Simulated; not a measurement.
Reactions of CH₁₀N₂Si₂, SMILES `N[SiH2]C[SiH2]N`.

Isolated molecules relaxed with PBE0-D4/def2-TZVP; ΔE leaves out vibrations. CCSD(T)/CBS is the MP2 limit (def2-TZVPP, def2-QZVPP) plus CCSD(T) − MP2 in def2-TZVPP, frozen cores. This one scheme is used for every species. DFT in def2-TZVPP. Elements past krypton have def2 core potentials. For Ge, Sn outer-core shells are correlated without core-valence functions, which leaves a few kJ/mol of doubt a bond. Scalar relativity is left out up to krypton. Each species was taken in one conformer, which may not be the lowest.

```tsv
reaction	CCSD/CBS(def2) (kcal/mol)	B2PLYP (kcal/mol)
`N[SiH2]C[SiH2]N` + `C=N` → `N=C[SiH2]N` + `C[SiH2]N`	5.0	3.8
`N[SiH2]C[SiH2]N` + `N[SiH](F)[O][SnH3]` → `N[SiH2][O][SnH3]` + `N[SiH2]C[SiH](N)F`	0.5	0.1
`N[SiH2]C[SiH2]N` + `[SiH3]S` → `N[SiH2]CS[SiH3]` + `N[SiH3]`	16.8	16.1
`N[SiH2]C[SiH2]N` + `[F][GeH2][CH2]Cl` → `N[SiH2]C[SiH](N)F` + `Cl[CH2][GeH3]`	-27.0	-26.1
`N[SiH2]C[SiH2]N` + `N[SiH](N)Cl` → `N[SiH2]N[SiH](N)Cl` + `C[SiH2]N`	-15.0	-15.6
`N[SiH2]C[SiH2]N` + PH₃ → `N[SiH2]P` + `C[SiH2]N`	-0.8	-1.5
`N[SiH2]C[SiH2]N` + H–F → `N[SiH2]F` + `C[SiH2]N`	-34.7	-37.3
`N[SiH2]C[SiH2]N` + `N=C(N)F` → `N=C(N)[SiH2]N` + `N[SiH2]CF`	23.7	23.2
`N[SiH2]C[SiH2]N` + `C[Si](N)(Cl)Cl` → `N[SiH2]C[SiH](N)Cl` + `C[SiH](N)Cl`	-4.8	-4.8
`N[SiH2]C[SiH2]N` + `[NH2][Al]([F])[F]` → `N[SiH2][Al]([NH2])[F]` + `N[SiH2]CF`	75.6	73.3
```

Task: Give the CCSD(T)/CBS values in the same order. (An estimate is asked.)

Result: The calculation gave: 5.3, 0.3, 16.7, -26.9, -14.7, -0.6, -33.5, 23.7, -4.9, 75.7 kcal/mol.

Largest T1 diagnostic: 0.013, for `N=C(N)[SiH2]N`.

Wall times of runs on species here (2 to 15 atoms): PBE0-D4/def2-TZVPP single point (26 runs), 0.15 to 6 s each on 2 to 4 threads, plus one NVIDIA H100 GPU for 5 of the runs; PBE0-D4/def2-TZVP vibrational analysis (16 runs), 1.2 s to 2.9 min each on 2 to 4 threads, plus one NVIDIA H100 GPU for one of the runs. They ran on various AMD EPYC and Arm Neoverse processors (where recorded). Some hosts and some GPUs were shared, so the times are rough. The program was a development build.
